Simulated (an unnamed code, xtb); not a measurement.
**Ligand exchange: SnH3F + SiH3Br → SiH3(SnH3) + BrF**

Species: SnH3F `[F][SnH3]`, singlet; SiH3Br `[SiH3]Br`, singlet; SiH3(SnH3), singlet; BrF, singlet. The partners trade F for SiH3: Sn–F and Br–SiH3 bonds give way to Sn–SiH3 and Br–F.

Shapes, held fixed at every level: PBE0-D4/def2-TZVP. Programs: unnamed code, xtb 6.7.1, xtb 6.7.1 later snapshot. The zero-point and thermal change to 298 K, harmonic and unscaled (PBE0-D4/def2-TZVP), is -2.2 kJ/mol.

```tsv
level	kind	ΔH(298 K) (kJ/mol)	less CCSD(T)/def2-TZVPP	core time (sum over the molecules)
GFN1-xTB	semi-empirical	+338.4	-13.3	–
PBE-D4/def2-TZVPP	GGA	+324.3	-27.4	13 s
BHLYP-D4/def2-TZVPP	global hybrid	+363.4	+11.7	15 s
r2SCAN0-D4/def2-TZVPP	global hybrid	+363.0	+11.3	26 s
wB97M-V/def2-TZVPP	range-separated hybrid	+351.7	0.0	60 s
B2PLYP/def2-TZVPP	double hybrid	+355.9	+4.2	26 s
MP2/def2-SVP	perturbation theory	+377.3	+25.6	–
CCSD/def2-SVP	coupled cluster or CI	+357.3	+5.6	–
CCSD(T)/def2-TZVPP	coupled cluster or CI	+351.7	0.0	3 min
```

The highest level, CCSD(T)/def2-TZVPP, gives ΔH(298 K) = +351.7 kJ/mol; the levels span +324.3 to +377.3. The column of differences is taken from that level and isn't an error. No measured value is set beside it here. For atoms past krypton def2 sets carry core potentials with scalar relativity. Relativity is left out for Br unless named. Correlated rows may include outer-core shells of Br, Sn, which these sets cover unevenly. Core time is wall time times threads, on shared x86 and Arm servers, and rough.

Time and hardware: 47 timed runs behind this, on 1 to 4 threads of various AMD EPYC, Arm Neoverse and Intel Xeon processors (where recorded). Among them: PBE0-D4/def2-TZVP vibrational analysis in the unnamed code (4 runs, 2 to 8 atoms), 7 s to 2.1 min each on 2 to 4 threads. Some hosts were shared, so the times are rough. The unnamed code was a development build.
